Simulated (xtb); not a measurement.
C₆H₇, charge +1, singlet, geometry from GFN2-xTB (a state made from the parent by changing its charge).

Input for xtb:
```
$ xtb mol.xyz --gfn 0 --chrg 1 --etemp 3000 --json

# file mol.xyz
13

C     -0.78987311    -1.14159049     0.06111148
C      0.56046502    -1.29367047     0.22561054
C      1.40035903    -0.17551598     0.17286881
C      0.89539825     1.11119779    -0.04588995
C     -0.45024024     1.29702185    -0.21419859
C     -1.37617678     0.17248506    -0.16988361
H     -1.45061302    -1.99634301     0.09942031
H      0.98628658    -2.27117768     0.39633386
H      2.46545691    -0.30901153     0.30435096
H      1.57421795     1.95025323    -0.08024965
H     -0.85430503     2.28523317    -0.38395338
H     -2.16951941     0.36691078     0.57358255
H     -1.99111696     0.15456846    -1.08719675
```

Question: What does this run give for the partial charges in atom order, HOMO-LUMO gap?

Answer: 
- partial charges in atom order: C1 -0.09, C2 -0.02, C3 -0.04, C4 -0.02, C5 -0.09, C6 -0.05, H7 0.20, H8 0.19, H9 0.19, H10 0.19, H11 0.20, H12 0.17, H13 0.17
- HOMO-LUMO gap: 2.47 eV
